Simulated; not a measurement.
Input:

Input:
```yaml
crystal:
  periodic: [false, false, false]
  atoms:
    - {symbol: Ge, position_ang: [-0.01666714, -0.01482603, -0.00106166]}
    - {symbol: O, position_ang: [-1.31849404, -1.17284874, -0.08398536]}
    - {symbol: F, position_ang: [-0.21855309, 1.53016977, -0.58608032]}
    - {symbol: F, position_ang: [1.44980874, -0.43492277, 0.66450878]}
basis:
  gaussian:
    orbitals: cc-pVQZ
hamiltonian:
  xc: pbe
total_charge: 1
magnetization: {spin_polarized: true, initial_magnetization: 1}
correlation: {method: rpa, electrons: outside_noble_gas}
```

Problem. Which total energy does the run end on?

Solution. -2350.21233 Eh (RPA@PBE/cc-pVQZ). The basis has 233 functions.
